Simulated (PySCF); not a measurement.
MP2, SCS-MP2 and SOS-MP2 from spin components

System: C2H (SMILES [C-]#C), charge -1, singlet, at a GFN2-xTB geometry. Level: MP2/cc-pVTZ (PySCF). Sums are taken with unrounded values, so a last digit can differ.

Here is a job for PySCF.
```python
from pyscf import gto, scf, mp

mol = gto.Mole()
mol.atom = '''
    C    -0.000000   -0.000000   -0.479965
    C     0.000000    0.000000    0.746059
    H    -0.000000   -0.000000   -1.596566
'''
mol.basis = 'cc-pvtz'
mol.charge = -1
mol.spin = 0
mol.verbose = 4
mol.build()

mf = scf.RHF(mol)
mf.kernel()

pt = mp.MP2(mf)
pt.kernel()
print('E(MP2) = %.10f' % pt.e_tot)
```

It gave an SCF energy of -76.223362 Eh, a same-spin correlation energy of -0.079263 Eh and an opposite-spin one of -0.257987 Eh.

Task: Work out the MP2, SCS-MP2 (6/5 and 1/3) and SOS-MP2 (1.3 and 0) correlation and total energies.

Result: MP2: -0.257987 + (-0.079263) = -0.337249 Eh, total -76.560611 Eh, as the program printed. SCS-MP2: 1.2 × (-0.257987) + (-0.079263)/3 = -0.336005 Eh, total -76.559366 Eh. SOS-MP2: 1.3 × (-0.257987) = -0.335383 Eh, total -76.558744 Eh. Opposite spins carry 76 % of the MP2 correlation; same-spin pairs are already kept apart by exchange.
